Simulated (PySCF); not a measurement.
**Vertical ionisation of several complexes**

Computed with PySCF 2.14.0, PBE0, def2-SVP on the ligands and scalar-relativistic core potentials on the metal (def2; Stuttgart 1997 for actinides; CRENBL for Ra), no spin-orbit coupling, vacuum. One electron is taken off at the relaxed geometry; the lower of the one or two spin states computed is given. Charges are Mulliken's.

| compound | state | point group | M–first ligand (Å) | ionisation energy (eV) | −ε(HOMO) (eV) | state after | change of charge on M (e) | spin on M after (e) |
| --- | --- | --- | --- | --- | --- | --- | --- | --- |
| Y(CH3)3 | singlet | C3 | 2.340 | 8.14 | 6.24 | doublet | 0.09 | 0.14 |
| LaCl3(H2O) | singlet | C1 | 2.634 | 10.31 | 8.40 | doublet | 0.23 | -0.05 |
| TaH4 | doublet | D2d | 1.769 | 7.88 | 5.73 | singlet | 0.43 | 0.00 |
| Pb(NC)2 | singlet | C2v | 2.201 | 10.03 | 8.13 | doublet | 0.28 | 0.05 |
| AcOF | singlet | Cs | 1.966 | 8.25 | 6.15 | doublet | 0.67 | 0.12 |

Task: What follows for compound YSF, state singlet, point group Cs, M–first ligand (Å) 2.304?

Result: ionisation energy (eV): 8.10, −ε(HOMO) (eV): 5.96, state after: doublet, change of charge on M (e): 0.53, spin on M after (e): 0.03.

One start shape was tried for each compound. Distances are means of the shortest metal–ligand contacts. Open shells may have lower solutions than those found. Ligands: NC cyanide bound by N.

Cost: 18 timed runs behind this (inputs of 3 to 13 atoms) took 0.5 s to 2.3 min of wall time each (median 10 s), on 2 threads of various AMD EPYC, Arm Neoverse and Intel Xeon processors. The hosts were shared with other jobs, which can slow a run.
